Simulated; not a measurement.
Reactions of C$_{3}$H$_{7}$BO (`C=COBC`).

Computed with an electronic-structure code on PBE0-D4/def2-TZVP structures; ΔE is electronic, products minus reactants. CBS: MP2 limit from def2 TZ/QZ plus the TZ coupled-cluster correction, frozen cores. This one scheme is used for every species. Elements past krypton have def2 core potentials. For Sn outer-core shells are correlated without core-valence functions, which leaves a few kJ/mol of doubt a bond. Each species was taken in one conformer, which may not be the lowest.

Problem. Order these by ΔE at CCSD(T)/CBS, lowest first. (Best estimate.)
A. `C=COBC` → `CB(C)C=O`
B. `C=COBC` → `B/C=C/CO`
C. `C=COBC` → `CB1OC1C`
D. `C=COBC` + H₂O → `C=COBO` + CH₄
E. `C=COBC` + `F[Si](S)(Cl)Cl` → `CS[Si](F)(Cl)Cl` + `BOC=C`
F. `C=COBC` + `CB([SiH3])Cl` → `CBB([SiH3])Cl` + `C=COC`
G. `C=COBC` + `CBOC` → `CBBOC` + `C=COC`
H. `C=COBC` + `[CH3][SnH2][SiH3]` → `BOC=C` + `C[SiH2][SnH2][CH3]`

Solution. D (-1.36 eV), H (+0.02 eV), C (+0.13 eV), E (+0.50 eV), A (+0.79 eV), B (+1.77 eV), F (+2.38 eV), G (+2.60 eV).

Largest T1 diagnostic: 0.014, for `CB(C)C=O`.

Wall times of runs on species here: PBE0-D4/def2-TZVP vibrational analysis (13 runs), 0.8 s to 7.9 min each. They ran on 2 to 4 threads of Arm Neoverse V2 or Intel Xeon at 2.5 GHz (where recorded). Some shared hosts; development build.
